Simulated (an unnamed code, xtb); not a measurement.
Final energies of H6S2Si2, multiplicity 1 in kcal/mol relative to the start "[SiH3]S[SiH2]S", each level at its own relaxed geometry (xtb for GFN2-xTB, else the unnamed code in def2-TZVP; the unnamed code runs restricted). These are local relaxations, not a global search.

Each isomer stands in the conformation that its start led to.

The structure taken as zero, at PBE0/def2-TZVP:

```xyz
10

S      0.5854    -0.0538     1.4662
Si    -1.1852    -0.7751     0.5254
S     -1.9804     0.5360    -0.9596
Si     1.7357     0.3704    -0.2944
H     -0.9371    -2.0300    -0.2231
H     -2.1388    -0.9979     1.6377
H     -2.1353     1.5715    -0.1164
H      3.1563     0.3195     0.1293
H      1.4257     1.7166    -0.8315
H      1.4736    -0.6571    -1.3336
```
Charge 0, spin multiplicity 1.

Some of these ends are very flat (a mode under 20 cm⁻¹), so their symmetry is not resolved and earns no star.

| start | ends at PBE0 as | GFN2-xTB | PBE | PBE0 |
|---|---|---|---|---|
| [SiH3]S[SiH2]S | same bonds (C1) | 0.0 | 0.0 | 0.0 |
| [SiH3][SiH](S)S | same bonds (Cs) | 29.1 | 11.8 | ___ |
| [SiH3][SiH2]SS | same bonds (C1) | 35.3 | 35.0 | ___ |
| S[SiH2][SiH2]S | same bonds (C1) | 25.7 | 14.0 | ___ |
| [SiH3]SS[SiH3] | same bonds (C2) | 6.5 | 24.0 | ___ |

**Question.** Estimate the withheld PBE0 energies.

**Answer.** 
- [SiH3][SiH](S)S, PBE0: 13.2
- [SiH3][SiH2]SS, PBE0: 37.4
- S[SiH2][SiH2]S, PBE0: 15.0
- [SiH3]SS[SiH3], PBE0: 25.6
